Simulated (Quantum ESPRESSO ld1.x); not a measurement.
Fm LXXIX, 22 electrons, occupied as [Ar] 3d4. Calculated with ld1.x of Quantum ESPRESSO 7.5: Dirac Kohn-Sham, PBEsol, spin-unpolarised, spherical densities, point nucleus; open shells are shared between the two j in proportion to 2j + 1.

Normalised radial functions P(r) = r R(r) (large component), r in bohr:

| r | 2p3/2 | 3s1/2 | 3p3/2 |
|---|---|---|---|
| 0.0009594 | 0.0268 | 0.7434 | 0.0157 |
| 0.001191 | 0.0396 | 0.8350 | 0.0232 |
| 0.001466 | 0.0576 | 0.9269 | 0.0337 |
| 0.00182 | 0.0846 | 1.0226 | 0.0495 |
| 0.002258 | 0.1238 | 1.1133 | 0.0723 |
| 0.002803 | 0.1801 | 1.1913 | 0.1051 |
| 0.003478 | 0.2606 | 1.2457 | 0.1518 |
| 0.004317 | 0.3739 | 1.2621 | 0.2174 |
| 0.005358 | 0.5312 | 1.2225 | 0.3079 |
| 0.00665 | 0.7457 | 1.1064 | 0.4304 |
| 0.008253 | 1.0312 | 0.8925 | 0.5916 |
| 0.01016 | 1.3845 | 0.5783 | 0.7876 |
| 0.01261 | 1.8382 | 0.1349 | 1.0324 |
| 0.01565 | 2.3731 | -0.4099 | 1.3069 |
| 0.01943 | 2.9590 | -1.0017 | 1.5803 |
| 0.02411 | 3.5350 | -1.5385 | 1.7956 |
| 0.02992 | 4.0058 | -1.8709 | 1.8671 |
| 0.03714 | 4.2533 | -1.8276 | 1.6890 |
| 0.04609 | 4.1680 | -1.2745 | 1.1660 |
| 0.0572 | 3.7002 | -0.2062 | 0.2689 |
| 0.07043 | 2.9421 | 1.1198 | -0.8531 |
| 0.08741 | 2.0035 | 2.4065 | -2.0269 |
| 0.1085 | 1.1361 | 3.1329 | -2.8392 |
| 0.1346 | 0.5139 | 3.0296 | -2.9844 |
| 0.1671 | 0.1759 | 2.2417 | -2.4420 |
| 0.2074 | 0.0426 | 1.2475 | -1.5351 |
| 0.2574 | 0.0067 | 0.5008 | -0.7141 |
| 0.3194 | 0.0006 | 0.1363 | -0.2320 |
| 0.3965 | 0.0000 | 0.0231 | -0.0487 |

2p3/2: eigenvalue -27133 eV, 0 radial nodes, <r> = 0.0505 bohr, 90 % of the charge inside 0.0820 bohr. 3s1/2: eigenvalue -12923.0 eV, 2 radial nodes at r = 0.0133, 0.0592 bohr, <r> = 0.124 bohr, 90 % of the charge inside 0.183 bohr. 3p3/2: eigenvalue -11035.8 eV, 1 radial node at r = 0.0603 bohr, <r> = 0.133 bohr, 90 % of the charge inside 0.199 bohr.

Run time: the calculation behind this took 0.67 s (wall time) on one thread (processor not recorded).
